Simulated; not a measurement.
Basis-set extrapolation for C$_{2}$H$_{6}$SSi, SMILES `CC1[SiH2]S1` (PBE0-D4/def2-TZVP geometry, frozen core). Multiplicity 1, RHF reference.

```json
{"": "HF", "def2-TZVPP": "-765.737992", "def2-QZVPP": "-765.761778"}
{"": "MP2 correlation", "def2-TZVPP": "-0.642242", "def2-QZVPP": "-0.688821"}
{"": "CCSD(T) correlation", "def2-TZVPP": "-0.720695", "def2-QZVPP": "not run"}
```

Energies in hartree. Use E(X) = E(∞) + A·exp(−7.88·√X) for Hartree–Fock and E(X) = E(∞) + B·X^(−2.97) for correlation, with X = 3 and 4, and add CCSD(T) minus MP2 of the smaller set to the MP2 limit.

**Question.** What is the CCSD(T) energy at the basis-set limit?

**Answer.** HF limit: -765.761778 + (-0.023786) × 0.13774 = -765.76505. MP2 limit: -0.688821 + (-0.046579) × 0.74074 = -0.72332. Higher-order term: -0.720695 − (-0.642242) = -0.07845. Total: -766.56682 hartree, 2.94 eV below CCSD(T)/def2-TZVPP.

Wall times of runs on this molecule (10 atoms): PBE0-D4/def2-TZVPP single point, 4.4 s; PBE0-D4/def2-TZVP vibrational analysis, 3.2 min. They ran on 2 threads of Arm Neoverse V1. The hosts were shared, so the times are rough. The program was a development build.
